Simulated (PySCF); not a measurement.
**Löwdin shares of the frontier orbitals**

Compound: C6H13B.
Z-matrix (Å and degrees, PBE0-D3(BJ)/def2-SVP geometry), rows numbered from 1:
```
C 
C   1  1.3394
C   2  1.5004  1  121.64
C   2  1.4991  1  122.85  3  -178.36
B   4  1.5851  2  118.12  1   101.09
C   5  1.5735  4  118.50  2   163.27
C   5  1.5700  4  120.85  2   -16.04
H   1  1.0939  2  121.52  3  -179.57
H   1  1.0936  2  121.40  3     0.43
H   3  1.1033  2  110.75  1   121.77
H   3  1.0988  2  112.13  1     0.71
H   3  1.1033  2  110.95  1  -120.37
H   4  1.1058  2  111.18  1  -130.87
H   4  1.1100  2  110.34  1   -15.35
H   6  1.1077  5  106.32  4  -102.61
H   6  1.1006  5  114.77  4    15.05
H   6  1.1014  5  113.33  4   141.89
H   7  1.1009  5  113.20  4   -25.38
H   7  1.1003  5  114.35  4  -152.68
H   7  1.1079  5  106.47  4    90.38
```

The calculation used PySCF, TDDFT PBE0/def2-SVPD, vertical, gas phase, core orbitals frozen in the response.

Kohn–Sham orbitals with the atoms that hold most of them (Löwdin shares over 4%, at most four atoms; ? is withheld):

| orbital | ε (eV) | atoms |
| --- | --- | --- |
| LUMO+2 | 0.51 | C2 28%, C1 26%, H8 6%, H9 6% |
| LUMO+1 | 0.33 | B5 36%, C6 7%, C3 6%, C7 5% |
| LUMO | -0.31 | B5 41%, C7 12%, C4 12%, C6 11% |
| HOMO | -6.80 | ? |
| HOMO-1 | -8.59 | ? |
| HOMO-2 | -8.78 | C4 22%, B5 20%, C7 18%, C2 7% |
| HOMO-3 | -9.63 | C2 18%, C3 18%, C4 13%, C1 12% |

(1) Give the leading atoms of the HOMO.

(2) Give the leading atoms of the HOMO-1.

(3) The HOMO–LUMO gap is 6.50 eV. Where does the response calculation put the lowest singlet, and from which orbitals?

(4) One configuration dominates each of S1, S2, S3 and S5. Which, and how do the shares of the two leading atoms of either orbital change from the occupied to the empty one?

## Answers

(1) C1 (bonded to C and 2 H) 37%; C2 (bonded to 3 C) 29%; C4 (bonded to B, C and 2 H) 8%; C3 (bonded to C and 3 H) 5%.

(2) C6 (bonded to B and 3 H) 25%; B5 (bonded to 3 C) 22%; C7 (bonded to B and 3 H) 17%; C4 (bonded to B, C and 2 H) 8%. By element: carbon 49% or more, boron 22%.

(3) S1 is at 5.28 eV (f = 0.0024), 1.22 eV below the gap, made of HOMO→LUMO (96%). 

(4) 
- S1 (5.28 eV, f 0.0024), HOMO→LUMO (96%): C1 37% → at most 11%, C2 29% → at most 11%, B5 at most 6% → 41%, C7 at most 6% → 12%
- S2 (6.16 eV, f 0.0018), HOMO→LUMO+1 (95%): C1 37% → at most 6%, C2 29% → at most 6%, B5 at most 6% → 36%, C6 at most 6% → 7%
- S3 (6.48 eV, f 0.0033), HOMO-1→LUMO (92%): C6 25% → 11%, B5 22% → 41%, C7 17% → 12%
- S5 (6.83 eV, f 0.0057), HOMO-2→LUMO (90%): C4 22% → 12%, B5 20% → 41%, C7 18% → 12%

On x86-64 server, one thread, no GPU (shared host), this took 45 s of wall time.

One conformer stands for the species.
